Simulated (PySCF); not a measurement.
Some computed properties have been withheld. Give your best values.

Compound: C3H11PSSi2.
SMILES: `C=C[SiH2]P[SiH2]SC`

Conformer (atom-mapped SMILES and torsion angles): `[CH2:1]=[CH:2][SiH2:3][PH:4][SiH2:5][S:6][CH3:7]`: C1–C2–Si3–P4 -129°, C2–Si3–P4–Si5 158°, Si3–P4–Si5–S6 -157°, P4–Si5–S6–C7 -43°.

| property | level | value |
| --- | --- | --- |
| point group of the GFN2-xTB geometry | GFN2-xTB | C1 |
| rotational constants A, B, C of the GFN2-xTB geometry | GFN2-xTB | 3.262, 0.445, 0.425 GHz |
| dipole moment | B3LYP/def2-SVPD | ? |
| HOMO energy | B3LYP/def2-SVPD | -6.51 eV |
| LUMO energy | B3LYP/def2-SVPD | -0.97 eV |
| lowest singlet excitation | TDDFT B3LYP/def2-SVPD | 4.82 eV (257 nm, f = 0.021) |
| strongest line among the 8 lowest singlet transitions | TDDFT B3LYP/def2-SVPD | ? |
| lowest triplet excitation (Tamm–Dancoff) | TDA B3LYP/def2-SVPD | 4.33 eV |
| static isotropic polarisability | B3LYP/def2-SVPD | ? |
| electronic spatial extent ⟨r²⟩ about the centre of nuclear charge | B3LYP/def2-SVPD | ? |

Gas-phase values; electronic properties from PySCF, density fitting. Isolated species at its GFN2-xTB geometry (one conformer only).

(1) What is the dipole moment?

(2) Give the static isotropic polarisability.

(3) What is the electronic spatial extent ⟨r²⟩ about the centre of nuclear charge?

(4) Give the strongest line among the 8 lowest singlet transitions.

Answers

(1) 1.80 D.

(2) 146.0 au.

(3) 2635 bohr².

(4) S8 at 6.18 eV (201 nm, f = 0.074).

The rotational constants make it an asymmetric top with κ = (2B − A − C)/(A − C) = -0.99, nearer the prolate limit (−1). The polarisability is 21.63 Å³ as a volume (1 au = 0.148185 Å³), or 1.66 au for each of the 88 electrons.

Time and hardware: the TDDFT B3LYP/def2-SVPD run behind this (18 atoms in its input) needed 98 s on one thread of Arm Neoverse N1, with a peak memory of 0.94 GiB. The host was shared with other jobs, which can slow a run.
